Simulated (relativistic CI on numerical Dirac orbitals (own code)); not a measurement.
## Fm65+: q coefficients and field-shift factors

Method of calculation: Dirac-Coulomb-Breit CI, separate exchange-only KLI orbitals for each configuration, derivatives by finite differences, unscaled Slater integrals, QED left out (own radial code, finite nucleus).

CI space (outside the closed core [Ar] 3d10): 4s²4p⁵, 4s²4p⁴4d, 4s4p⁶, 4s²4p⁴4f, 4s4p⁵4d, 4s4p⁵4f. Double excitations out of closed p, d and f shells are left out; levels of such configurations are missing from the list, as are those of other unlisted configurations, and high levels can miss mixing partners.

With x = (α/α₀)² − 1 an excitation energy changes as ω = ω₀ + qx; K = 2q/ω₀ is the relative enhancement. Terms are leading LS components, so labels can repeat. The field-shift factor is F = δν/δ⟨r²⟩ for the transition from the lowest level.

Lowest level 4s²4p⁵ ²P°3/2.

| Level | ω₀ (cm⁻¹) | q (cm⁻¹) | F (GHz/fm²) |
| --- | --- | --- | --- |
| 4s²4p⁴4d ⁴D3/2 | 1995262 | 161800 | 141 |
| 4s²4p⁴4d ⁴D5/2 | 2038683 | 172800 | 141 |
| 4s²4p⁴4d ⁴P1/2 | 2044604 | 172700 | 107 |
| 4s²4p⁴4d ²F7/2 | 2053954 | 160600 | 136 |
| 4s²4p⁴4d ²D3/2 | 2168403 | 171400 | 143 |
| 4s²4p⁴4d ²F7/2 | 2764705 | 958800 | 230 |
| 4s²4p⁴4d ⁴F9/2 | 2774373 | 957100 | 228 |
| 4s²4p⁴4d ²P1/2 | 2840778 | 983000 | 102 |
| 4s²4p⁴4d ²D5/2 | 2946440 | 964000 | 243 |
| 4s²4p⁴4d ²P3/2 | 3024294 | 979900 | 230 |
| 4s²4p⁴4d ²D5/2 | 3067566 | 984700 | 214 |
| 4s²4p⁵ ²P°1/2 | 3896372 | 5.839e+06 | -4910 |
| 4s²4p⁴4f ²F°5/2 | 5144903 | 1.002e+06 | 250 |

At this charge energies of transitions that change n are usually good to better than 1 %, and those within a shell (Δn = 0) to a few per cent.

Problem. Which transition from the lowest level has the largest |K|?

Solution. 4s²4p⁵ ²P°1/2 at 3896372 cm⁻¹, K = 3.
